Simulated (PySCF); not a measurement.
H$_{5}$GeSi, charge +1, singlet, geometry from GFN2-xTB (a state made from the parent by changing its charge). Base run: B3LYP/3-21G in PySCF.

Geometry (Å):
```xyz
7

Si    -1.7010     0.2061    -0.0222
Ge     0.8138    -0.0983     0.0106
H     -2.0779    -0.8165    -1.0053
H     -1.7925     1.6075    -0.4510
H     -2.0205    -0.0830     1.3809
H      1.6919    -1.3278     0.3879
H      1.9724     0.8814    -0.3400
```
Charge +1, spin multiplicity 1.
All else is at PySCF's defaults.
Base energy -2357.61547 Eh.

Each row names what was changed in the base input (with any setting that the change needs).

```json
[
 {"change": "base", "ΔE vs base (mEh)": "0.000", "grid points": "88864", "electrons on the grid": "50.00000"},
 {"change": "grids.atom_grid = (30, 110)", "ΔE vs base (mEh)": "11.326", "grid points": "17272", "electrons on the grid": "49.99925"},
 {"change": "grids.prune = dft.gen_grid.treutler_prune", "ΔE vs base (mEh)": "0.000", "grid points": "80248", "electrons on the grid": "50.00000"},
 {"change": "grids.prune = off", "ΔE vs base (mEh)": "0.000", "grid points": "149280", "electrons on the grid": "50.00000"},
 {"change": "grids.radi_method = gauss_chebyshev", "ΔE vs base (mEh)": "0.000", "grid points": "87208", "electrons on the grid": "50.00000"},
 {"change": "grids.level = 7", "ΔE vs base (mEh)": "0.001", "grid points": "424664", "electrons on the grid": "50.00000"},
 {"change": "grids.atom_grid = (75, 302)", "ΔE vs base (mEh)": "-0.002", "grid points": "101096", "electrons on the grid": "50.00001"},
 {"change": "grids.atom_grid = (99, 590)", "ΔE vs base (mEh)": "0.001", "grid points": "224736", "electrons on the grid": "50.00000"},
 {"change": "grids.level = 0", "ΔE vs base (mEh)": "30.089", "grid points": "7176", "electrons on the grid": "50.00117"},
 {"change": "small_rho_cutoff = 0", "ΔE vs base (mEh)": "0.000", "grid points": "88864", "electrons on the grid": "50.00000"},
 {"change": "grids.atom_grid = (50, 194)", "ΔE vs base (mEh)": "-0.032", "grid points": "45880", "electrons on the grid": "50.00003"}
]
```
